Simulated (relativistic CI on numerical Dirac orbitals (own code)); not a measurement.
Forbidden transitions in Og¹⁰⁸⁺

Computed by Dirac-Coulomb-Breit CI, separate exchange-only KLI orbitals for each configuration, a model potential for QED, unscaled Slater integrals (own radial code, finite nucleus).

Configurations in the expansion (outside the closed core 1s2): 2s²2p⁶, 2s²2p⁵3s, 2s²2p⁵3p, 2s²2p⁵3d, 2s2p⁶3s, 2s²2p⁵4s, 2s²2p⁴3s², 2s²2p⁵4p, 2s²2p⁵4d, 2s²2p⁵4f, 2s2p⁶3p, 2s²2p⁴3s3p, 2s2p⁶3d, 2s²2p⁵5s, 2s²2p⁴3s3d, 2s²2p⁵5p, 2s²2p⁴3p², 2s²2p⁵5d, 2s²2p⁵5f, 2s²2p⁵5g, 2s²2p⁴3p3d, 2s²2p⁴3d², 2s2p⁵3s², 2s2p⁶4s, 2s2p⁵3s3p, 2s2p⁶4p, 2s2p⁶4d, 2s2p⁵3s3d, 2s2p⁶4f, 2s2p⁵3p², 2s2p⁵3p3d, 2s2p⁶5s, 2s2p⁶5p, 2s2p⁶5d, 2s2p⁶5f, 2s2p⁶5g. Levels of other configurations are missing.

```
λ vac (nm)               Lower                  Upper  Type   A (s⁻¹)        gf  Branching (%)
   0.02567      2s²2p⁶ ¹S0 [1]     2s²2p⁵4f ³F2 [183]    E2  7.46e+13  3.69e-03            n/a
   0.02593      2s²2p⁶ ¹S0 [1]     2s²2p⁵4p ³D2 [176]    E2  1.15e+13  5.79e-04            n/a
   0.03018      2s²2p⁶ ¹S0 [1]      2s2p⁶3d ¹D2 [103]    E2  3.60e+14  2.46e-02            8.7
   0.03074      2s²2p⁶ ¹S0 [1]      2s2p⁶3d ³D2 [100]    E2  2.29e+14  1.62e-02            5.4
   0.03164      2s²2p⁶ ¹S0 [1]      2s²2p⁵3p ³D2 [82]    E2  1.99e+13  1.49e-03            6.0
   0.03343      2s²2p⁶ ¹S0 [1]      2s²2p⁵5f ¹D2 [72]    E2  1.03e+14  8.59e-03            9.1
   0.03709      2s²2p⁶ ¹S0 [1]      2s²2p⁵4f ¹D2 [39]    E2  1.46e+14  1.51e-02            7.0
   0.05071   2s²2p⁵3s ³P°2 [2]  2s²2p⁴3s3p ³P°2 [110]    E2  2.44e+13  4.70e-03            n/a
   0.05091    2s²2p⁵3p ³P2 [8]    2s²2p⁴3p² ³P2 [187]    E2  1.77e+13  3.44e-03            n/a
   0.05092    2s²2p⁵3p ³P2 [8]    2s²2p⁴3p² ³F4 [186]    E2  1.80e+13  6.29e-03            n/a
   0.05096    2s²2p⁵3p ³P1 [5]    2s²2p⁴3p² ⁵D3 [118]    E2  8.76e+12  2.39e-03            n/a
   0.05099    2s²2p⁵3p ³D2 [4]    2s²2p⁴3p² ³F4 [114]    E2  6.17e+12  2.17e-03            n/a
   0.05119      2s²2p⁶ ¹S0 [1]       2s²2p⁵3p ³P2 [8]    E2  1.73e+13  3.40e-03            5.7
   0.06169  2s²2p⁵3d ³F°4 [14]  2s²2p⁴3p3d ³G°5 [158]    E2  1.36e+13  8.54e-03            n/a
   0.06170  2s²2p⁵3d ³F°4 [14]  2s²2p⁴3p3d ³F°4 [156]    E2  1.20e+13  6.17e-03            n/a
   0.06171    2s²2p⁵3p ³D2 [4]     2s²2p⁴3p² ³P2 [95]    E2  2.11e+13  6.01e-03           28.5
   0.06172    2s²2p⁵3p ³D3 [6]    2s²2p⁴3p² ⁵D3 [118]    E2  1.00e+13  4.00e-03            n/a
   0.06177   2s²2p⁵3s ³P°2 [2]   2s²2p⁴3s3p ³D°3 [89]    E2  1.82e+13  7.27e-03            3.6
   0.06178    2s²2p⁵3p ³D3 [6]    2s²2p⁴3p² ³F4 [114]    E2  1.05e+13  5.38e-03            n/a
   0.06188  2s²2p⁵3d ³F°3 [11]  2s²2p⁴3p3d ³G°4 [134]    E2  1.50e+13  7.75e-03            n/a
   0.06216      2s²2p⁶ ¹S0 [1]       2s²2p⁵3p ³D2 [4]    E2  1.18e+13  3.42e-03           99.6
   0.08254  2s²2p⁵3d ³F°4 [14]     2s²2p⁵3d ³F°3 [98]    M1  1.52e+13  1.08e-02           51.2
   0.08264  2s²2p⁵3d ³F°3 [11]     2s²2p⁵3d ³F°2 [84]    M1  1.65e+13  8.44e-03            6.5
   0.08266    2s²2p⁵3p ³D3 [6]      2s²2p⁵3p ³D2 [82]    M1  1.65e+13  8.43e-03            5.0
   0.08274   2s²2p⁵3s ³P°2 [2]     2s²2p⁵3s ³P°1 [42]    M1  1.95e+13  6.01e-03            4.6
   0.08292    2s²2p⁵3p ³D2 [4]      2s²2p⁵3p ³D1 [44]    M1  1.94e+13  6.01e-03           71.7
   0.09841  2s²2p⁵3d ³F°3 [11]     2s²2p⁵5g ³H°5 [74]    E2  1.71e+13  2.74e-02            2.7
   0.10405  2s²2p⁵3d ³F°4 [14]     2s²2p⁵5g ³H°6 [78]    E2  1.83e+13  3.86e-02            3.0
   0.10419  2s²2p⁵3d ¹D°2 [15]     2s²2p⁵5g ¹G°4 [80]    E2  1.33e+13  1.95e-02            2.1
   0.10434  2s²2p⁵3d ³D°3 [16]     2s²2p⁵5g ³G°5 [81]    E2  1.52e+13  2.72e-02            2.4
```

Terms are leading LS components. Brackets give the number of a level in order of energy, since labels repeat. The list gives strong lines, with weight on those to low levels, among the lowest 197 of 838 levels, so that lines to higher ones, which can be the strongest, are missing. Levels whose partners in the same complex of configurations lie outside the list can be far off, and so can their lines. Rates are taken at the computed energies, electric ones in the length gauge.

At this charge energies of transitions that change n are usually good to better than 1 %, and those within a shell (Δn = 0) to a few per cent.

LS names give the leading component of a level, which can be under half, so a name can repeat, a term be missing and a line seem to break the LS rules.

Run time: the calculation behind this took 5.7 s on one thread (processor not recorded).
